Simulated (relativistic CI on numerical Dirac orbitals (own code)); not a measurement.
Forbidden lines of Db LXII

Method of calculation: Dirac-Coulomb-Breit CI, orbitals from a KLI potential per configuration, a model potential for QED, unscaled Slater integrals (own radial code, finite nucleus).

Configuration list (outside the closed core [Ar] 3d10): 4s²4p⁶4d⁸, 4s²4p⁶4d⁷4f, 4s²4p⁵4d⁹, 4s²4p⁵4d⁸4f, 4s4p⁶4d⁹, 4s4p⁶4d⁸4f, 4s²4p⁶4d⁷5s, 4s²4p⁶4d⁶4f5s, 4s²4p⁶4d⁷5p, 4s²4p⁵4d⁸5s, 4s²4p⁶4d⁷5f, 4s²4p⁶4d⁶5s5p, 4p⁶4d⁹4f, 4s²4p⁶4d⁷6p, 4s4p⁶4d⁸5p, 4p⁶4d⁹5p, 4p⁶4d¹⁰, 4p⁵4d¹⁰4f, 4p⁶4d⁹5s, 4p⁵4d¹⁰5s, 4p⁵4d⁹4f5s. Double excitations out of closed p, d and f shells are left out; levels of such configurations are missing from the list, as are those of other unlisted configurations, and high levels can miss mixing partners.

| λ vac (nm) | Lower | Upper | Type | A (s⁻¹) | E lower (eV) | E upper (eV) |
| --- | --- | --- | --- | --- | --- | --- |
| 10.062 | 4s²4p⁶4d⁷4f ³H°6 [15] | 4s²4p⁶4d⁷4f ³K°7 [74] | M1 | 1.10e+06 | 347.105 | 470.319 |
| 10.299 | 4s²4p⁶4d⁸ ³P1 [6] | 4s²4p⁶4d⁸ ³P0 [9] | M1 | 2.66e+07 | 117.706 | 238.086 |
| 10.525 | 4s²4p⁶4d⁸ ³F4 [1] | 4s²4p⁶4d⁸ ¹G4 [7] | M1 | 3.97e+06 | 0.000 | 117.801 |
| 10.594 | 4s²4p⁶4d⁷4f ³I°7 [29] | 4s²4p⁶4d⁷4f ³H°6 [108] | M1 | 2.53e+06 | 380.761 | 497.794 |
| 10.707 | 4s²4p⁶4d⁷4f ³I°7 [16] | 4s²4p⁶4d⁷4f ¹I°6 [69] | M1 | 1.36e+06 | 347.669 | 463.461 |
| 10.737 | 4s²4p⁶4d⁷4f ³H°6 [26] | 4s²4p⁶4d⁷4f ³H°6 [97] | M1 | 2.85e+06 | 376.442 | 491.917 |
| 10.850 | 4s²4p⁶4d⁷4f ⁵I°8 [27] | 4s²4p⁶4d⁷4f ³I°7 [98] | M1 | 2.62e+06 | 377.848 | 492.124 |
| 10.951 | 4s²4p⁶4d⁸ ³F3 [4] | 4s²4p⁶4d⁸ ³F2 [8] | M1 | 1.73e+07 | 108.140 | 221.360 |
| 10.979 | 4s²4p⁶4d⁷4f ³I°7 [29] | 4s²4p⁶4d⁷4f ³I°6 [102] | M1 | 7.31e+06 | 380.761 | 493.695 |
| 11.054 | 4s²4p⁶4d⁷4f ³H°6 [34] | 4s²4p⁶4d⁷4f ³H°6 [118] | M1 | 2.11e+06 | 394.165 | 506.332 |
| 11.107 | 4s²4p⁶4d⁸ ¹D2 [2] | 4s²4p⁶4d⁸ ³P1 [6] | M1 | 7.04e+06 | 6.077 | 117.706 |
| 11.133 | 4s²4p⁶4d⁷4f ³I°7 [29] | 4s²4p⁶4d⁷4f ³I°7 [98] | M1 | 4.87e+06 | 380.761 | 492.124 |
| 11.244 | 4s²4p⁶4d⁷4f ⁵I°8 [27] | 4s²4p⁶4d⁷4f ⁵I°8 [92] | M1 | 7.92e+06 | 377.848 | 488.115 |
| 11.274 | 4s²4p⁶4d⁷4f ³G°4 [18] | 4s²4p⁶4d⁷4f ³H°4 [66] | M1 | 2.99e+06 | 351.531 | 461.506 |
| 11.284 | 4s²4p⁶4d⁷4f ³H°6 [15] | 4s²4p⁶4d⁷4f ³K°6 [60] | M1 | 4.74e+06 | 347.105 | 456.985 |
| 11.342 | 4s²4p⁶4d⁷4f ³I°7 [16] | 4s²4p⁶4d⁷4f ³K°6 [60] | M1 | 2.33e+06 | 347.669 | 456.985 |
| 11.414 | 4s²4p⁶4d⁷4f ⁵I°8 [27] | 4s²4p⁶4d⁷4f ⁵I°7 [89] | M1 | 1.12e+07 | 377.848 | 486.468 |
| 11.416 | 4s²4p⁶4d⁸ ¹D2 [2] | 4s²4p⁶4d⁸ ³P2 [5] | M1 | 8.69e+06 | 6.077 | 114.682 |
| 11.430 | 4s²4p⁶4d⁷4f ³I°7 [16] | 4s²4p⁶4d⁷4f ³L°7 [58] | M1 | 7.26e+06 | 347.669 | 456.141 |
| 11.465 | 4s²4p⁶4d⁸ ³F4 [1] | 4s²4p⁶4d⁸ ³F3 [4] | M1 | 1.41e+07 | 0.000 | 108.140 |
| 11.591 | 4s²4p⁶4d⁷4f ³H°6 [15] | 4s²4p⁶4d⁷4f ⁵I°6 [53] | M1 | 2.87e+06 | 347.105 | 454.075 |
| 11.622 | 4s²4p⁶4d⁸ ³P2 [5] | 4s²4p⁶4d⁸ ³F2 [8] | M1 | 5.16e+06 | 114.682 | 221.360 |
| 11.652 | 4s²4p⁶4d⁷4f ³I°7 [16] | 4s²4p⁶4d⁷4f ⁵I°6 [53] | M1 | 1.08e+07 | 347.669 | 454.075 |
| 11.729 | 4s²4p⁶4d⁷4f ³I°7 [29] | 4s²4p⁶4d⁷4f ⁵I°7 [89] | M1 | 2.85e+06 | 380.761 | 486.468 |
| 11.883 | 4s²4p⁶4d⁷4f ³H°6 [26] | 4s²4p⁶4d⁷4f ⁵G°6 [84] | M1 | 4.15e+06 | 376.442 | 480.780 |
| 12.148 | 4s²4p⁶4d⁸ ¹D2 [2] | 4s²4p⁶4d⁸ ³F3 [4] | M1 | 1.12e+06 | 6.077 | 108.140 |
| 12.396 | 4s²4p⁶4d⁷4f ³I°7 [29] | 4s²4p⁶4d⁷4f ⁵G°6 [84] | M1 | 4.19e+06 | 380.761 | 480.780 |
| 12.457 | 4s²4p⁶4d⁷4f ³H°6 [34] | 4s²4p⁶4d⁷4f ³I°6 [102] | M1 | 3.55e+06 | 394.165 | 493.695 |
| 12.819 | 4s²4p⁶4d⁸ ¹S0 [3] | 4s²4p⁶4d⁸ ³P1 [6] | M1 | 3.80e+06 | 20.991 | 117.706 |
| 16.339 | 4s²4p⁶4d⁷4f ³G°5 [40] | 4s²4p⁶4d⁷4f ⁵G°6 [84] | M1 | 3.04e+06 | 404.898 | 480.780 |

Terms are leading LS components. Brackets give the number of a level in order of energy, since labels repeat. The list gives strong lines, with weight on those to low levels, among the lowest 400 of 2840 levels, so that lines to higher ones, which can be the strongest, are missing. Levels whose partners in the same complex of configurations lie outside the list can be far off, and so can their lines. Rates are taken at the computed energies, electric ones in the length gauge.

At this charge energies of transitions that change n are usually good to better than 1 %, and those within a shell (Δn = 0) to a few per cent.

LS names give the leading component of a level, which can be under half, so a name can repeat, a term be missing and a line seem to break the LS rules.

The run behind this needed 2.1 s of wall time on one thread of Intel Xeon 6975P-C (Granite Rapids). The host was shared with other jobs, which can slow a run.
